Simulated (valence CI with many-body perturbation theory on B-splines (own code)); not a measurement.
## E1 transitions of Rg XCVIII

Level of theory: valence CI with perturbative core correlation (CI+MBPT): four valence electrons over a frozen Dirac-Fock core [Ne], radial functions for each j: 11 s, 11 p, 10 d, 8 f, 5 g, 2 h, with the one-electron correlation potential Σ1 (screened to all orders), the two-electron term Σ2, the three-electron term Σ3, Breit, model QED; selected single and double excitations, second order for the rest, scaled by the run's own slope (own B-spline code, finite nucleus).

The last digits are not significant, and no measured levels were compared; by estimate large intervals hold to a few tenths of a per cent, small ones and those within an open d or f shell to about a per cent. Among the levels kept, up to 900 cm⁻¹ of a level comes from second order outside the variational space, and about a tenth of that is noise between levels of different J, which matters for small intervals. The start configuration was taken from a lighter ion of the sequence.

Lines 201 to 250 of 535 in falling wavelength, among levels below 10020 eV, chosen from the strongest by gf and those to the six lowest levels. Wavelengths and rates use the calculated energies. Electric multipoles are in the length gauge, E1 and E2 with the static RPA response of the core. Weak lines are less certain than strong ones. Lines between different terms over intervals too small for the method are left out, as are lines whose strength nearly cancels. Where a level lies close to another of its J and parity, the split of strength between their lines is uncertain. The highest levels of a list are the least certain.

Levels are named by their leading jj configuration (3d3/2^4 stands for four electrons in 3d with j = 3/2), which in mixed levels can hold well under half, so a name can repeat and another be missing. Letters in brackets count levels of one name in rising energy.

```csv
λ vac (Å),Upper,Lower,A (s⁻¹),S (a.u.)
3.908,(3s 3p1/2 3p3/2 3d5/2) J=2 [b],(3s^2 3p1/2 3d5/2) J=3,1.79e+13,2.63e-03
3.907,(3s 3p1/2 3d3/2 3d5/2) J=4 [a],(3s 3p1/2^2 3d5/2) J=3,1.53e+13,4.06e-03
3.907,(3p1/2 3p3/2^2 3d3/2) J=4,(3s 3p1/2 3p3/2 3d3/2) J=3 [b],1.23e+14,3.25e-02
3.907,(3s 3p1/2 3p3/2 3d3/2) J=1 [a],(3s 3p1/2^2 3p3/2) J=2,2.20e+12,1.94e-04
3.905,(3s 3p3/2^2 3d3/2) J=1 [c],(3s^2 3p3/2 3d3/2) J=1,1.66e+13,1.47e-03
3.905,(3p1/2 3p3/2^2 3d3/2) J=1 [a],(3s 3p1/2 3p3/2 3d3/2) J=2 [c],2.56e+13,2.26e-03
3.904,(3s 3p3/2^2 3d3/2) J=1 [c],(3s^2 3p3/2 3d3/2) J=0,3.42e+13,3.02e-03
3.904,(3p1/2 3p3/2 3d3/2^2) J=1 [c],(3s 3p1/2 3d3/2^2) J=2 [b],1.63e+13,1.43e-03
3.904,(3s 3p1/2 3p3/2 3d3/2) J=2 [e],(3s^2 3p1/2 3d3/2) J=1,5.47e+13,8.03e-03
3.904,(3s 3p1/2 3p3/2 3d3/2) J=2 [b],(3s^2 3p1/2 3d3/2) J=2,2.10e+12,3.08e-04
3.903,(3s 3p3/2 3d3/2^2) J=3 [b],(3s 3p1/2 3p3/2 3d3/2) J=2 [e],9.77e+13,2.01e-02
3.903,(3p1/2^2 3p3/2 3d5/2) J=2,(3s 3p1/2^2 3d5/2) J=2,2.05e+13,3.01e-03
3.903,(3s 3p3/2^2 3d5/2) J=2 [a],(3s^2 3p3/2 3d5/2) J=3,2.90e+13,4.26e-03
3.902,(3s 3p3/2^2 3d3/2) J=2 [a],(3s 3p1/2 3p3/2^2) J=2 [b],5.23e+13,7.67e-03
3.902,(3s 3p3/2 3d3/2^2) J=2 [d],(3s 3p1/2 3p3/2 3d3/2) J=2 [f],5.74e+13,8.41e-03
3.902,(3s 3p3/2^2 3d5/2) J=3 [b],(3s^2 3p3/2 3d5/2) J=3,7.79e+12,1.60e-03
3.901,(3s 3p3/2 3d3/2^2) J=1 [b],(3s 3p1/2 3p3/2 3d3/2) J=2 [f],4.05e+13,3.56e-03
3.901,(3s 3p3/2^2 3d5/2) J=1 [a],(3s^2 3p3/2 3d5/2) J=2,8.21e+13,7.21e-03
3.901,(3s 3p3/2 3d3/2^2) J=2 [b],(3s 3p1/2 3p3/2 3d3/2) J=1 [d],1.84e+13,2.69e-03
3.900,(3s 3p3/2^2 3d3/2) J=1 [b],(3s 3p1/2 3p3/2^2) J=1 [b],3.16e+13,2.78e-03
3.898,(3s 3p3/2^2 3d5/2) J=3 [a],(3s^2 3p3/2 3d5/2) J=2,6.88e+13,1.41e-02
3.897,(3s 3p3/2 3d3/2^2) J=3 [a],(3s 3p1/2 3p3/2 3d3/2) J=2 [d],9.03e+12,1.85e-03
3.897,(3p1/2 3p3/2 3d3/2^2) J=1 [a],(3p1/2^2 3p3/2 3d3/2) J=1,1.66e+13,1.45e-03
3.897,(3s 3p1/2 3p3/2 3d3/2) J=2 [b],(3s 3p1/2^2 3p3/2) J=1,3.22e+13,4.70e-03
3.895,(3p1/2 3p3/2 3d3/2^2) J=1 [c],(3s 3p1/2 3d3/2^2) J=1 [b],5.46e+13,4.78e-03
3.895,(3s 3p1/2 3p3/2 3d3/2) J=3 [a],(3s 3p1/2^2 3p3/2) J=2,2.48e+12,5.07e-04
3.895,(3s 3p1/2 3p3/2 3d5/2) J=4 [c],(3s^2 3p1/2 3d5/2) J=3,4.12e+13,1.08e-02
3.895,(3p1/2 3p3/2 3d3/2^2) J=2 [a],(3s 3p1/2 3d3/2^2) J=3,9.85e+12,1.44e-03
3.894,(3s 3p3/2^2 3d5/2) J=2 [b],(3s^2 3p3/2 3d5/2) J=1,6.72e+13,9.79e-03
3.894,(3p1/2 3p3/2^2 3d3/2) J=1 [b],(3s 3p1/2 3p3/2 3d3/2) J=2 [e],4.80e+13,4.20e-03
3.893,(3s 3p1/2 3p3/2 3d3/2) J=1 [d],(3s^2 3p1/2 3d3/2) J=1,2.08e+13,1.82e-03
3.893,(3s 3p1/2 3p3/2^2) J=0,(3s^2 3p1/2 3p3/2) J=1,2.67e+13,7.76e-04
3.892,(3s 3p1/2 3p3/2 3d5/2) J=3 [c],(3s^2 3p1/2 3d5/2) J=2,6.80e+13,1.39e-02
3.892,(3s 3p3/2^2 3d3/2) J=1 [a],(3s 3p1/2 3p3/2^2) J=1 [a],2.68e+13,2.34e-03
3.892,(3s 3p3/2^2 3d5/2) J=4 [b],(3s^2 3p3/2 3d5/2) J=3,7.44e+13,1.95e-02
3.891,(3s 3p3/2 3d3/2^2) J=3 [c],(3s 3p1/2 3p3/2 3d3/2) J=2 [f],3.46e+14,7.04e-02
3.891,(3s 3p3/2 3d3/2^2) J=2 [a],(3s 3p1/2 3p3/2 3d3/2) J=1 [b],1.69e+13,2.46e-03
3.890,(3s 3p1/2 3d3/2 3d5/2) J=4 [b],(3s 3p1/2^2 3d5/2) J=3,1.06e+13,2.78e-03
3.888,(3s 3p3/2^3) J=2,(3s^2 3p3/2^2) J=2,1.29e+14,1.88e-02
3.887,(3p1/2 3p3/2 3d3/2^2) J=1 [a],(3p1/2^2 3p3/2 3d3/2) J=2,4.04e+13,3.51e-03
3.887,(3s 3p3/2 3d3/2^2) J=1 [c],(3s^2 3d3/2^2) J=0 [b],2.41e+14,2.09e-02
3.885,(3s^2 3d3/2^2) J=0 [a],(3s^2 3p1/2 3d3/2) J=1,4.41e+13,1.28e-03
3.885,(3p1/2 3p3/2^2 3d3/2) J=3,(3s 3p1/2 3p3/2 3d3/2) J=2 [c],8.06e+13,1.63e-02
3.884,(3s 3p3/2^2 3d3/2) J=1 [a],(3s 3p1/2 3p3/2^2) J=2 [b],3.34e+13,2.90e-03
3.884,(3s 3p1/2 3p3/2^2) J=2 [b],(3s^2 3p1/2 3p3/2) J=2,4.87e+13,7.05e-03
3.883,(3s 3p1/2 3p3/2 3d3/2) J=2 [c],(3s^2 3p1/2 3d3/2) J=2,3.85e+13,5.57e-03
3.883,(3p1/2^2 3p3/2 3d5/2) J=3,(3s 3p1/2^2 3d5/2) J=2,1.07e+13,2.16e-03
3.883,(3s 3p3/2^2 3d3/2) J=3 [b],(3s^2 3p3/2 3d3/2) J=2,1.33e+14,2.68e-02
3.883,(3s 3p1/2 3p3/2 3d5/2) J=1 [b],(3s^2 3p1/2 3d5/2) J=2,3.28e+13,2.84e-03
3.882,(3p1/2 3p3/2^2 3d3/2) J=1 [c],(3s 3p1/2 3p3/2 3d3/2) J=1 [d],3.70e+13,3.21e-03
```

Timing: the run behind this took 2.9 min (wall time) on one thread of Intel Xeon Platinum 8259CL (Skylake/Cascade Lake). The host was shared with other jobs, which can slow a run.
